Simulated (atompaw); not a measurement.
**Logarithmic derivatives: lawrencium, PAW (atompaw)**

atompaw 4.2.0.5 input, output lines left out:

```
Lr 103
GGA-PBESOL scalarrelativistic loggrid 2001 logderivrange -14 5 476
7 7 6 5 0 0
7 1 0
6 2 0
0 0 0
c
c
c
c
c
v
v
c
c
c
c
v
v
c
c
v
v
c
v
3
2.95 2.15 2.80 2.70
n
n
n
y
3.8
n
custom polynom vanderbiltortho sinc
4 1 troulliermartins
1.95
1.60
1.60
2.95
1.25
2.95
1.55
1.55
```

The phase is arctan(r·u′/u) with u = r·R(r), unwrapped; energies in Ry, scanned from -14 to 5 Ry. A pole is an energy at which the radial function vanishes at the test radius. The pseudo phase is shifted by a multiple of π to meet the all-electron one at the reference energy, and phase errors are pseudo minus all-electron; the curves can meet again beyond the range given. Levels narrower than the energy grid can be missing from the lists of poles.

| channel | radius (bohr) | reference energy (Ry) | poles, all-electron | poles, pseudo | unbroken range about the reference energy with phases within 0.05 rad | phase error 1 Ry above the reference energy (rad) |
| --- | --- | --- | --- | --- | --- | --- |
| s | 2.95 | -0.85 | -5.82, 0.99 | -5.82, 0.98 | below 3.0 | -0.000 |
| p | 2.95 | -0.43 | -2.68, 2.98 | -2.68, 2.56 | below 2.9 | -0.021 |
| d | 2.95 | -0.59 | 0.14 | 0.03, 2.31 | below 0.1 | -0.131 |
| f | 2.95 | -1.45 | -1.42, 3.14 | -1.42, 3.15 | below 0.8 | +0.004 |

Phases in the s channel:

```csv
E (Ry),all-electron,pseudo
-14.00,1.475,1.475
-13.04,1.472,1.472
-12.08,1.467,1.467
-11.12,1.462,1.462
-10.16,1.456,1.456
-9.20,1.449,1.449
-8.24,1.440,1.441
-7.28,1.429,1.429
-6.32,1.412,1.412
-5.36,-1.734,-1.734
-4.40,-1.764,-1.764
-3.44,-1.807,-1.807
-2.48,-1.893,-1.893
-1.52,-2.192,-2.192
-0.56,-4.089,-4.089
0.40,-4.620,-4.621
1.36,-4.753,-4.755
2.32,-4.849,-4.861
3.28,-5.007,-5.100
4.24,-5.816,-7.189
```

The atompaw run behind this needed 11 s (wall time) on one thread (processor not recorded).
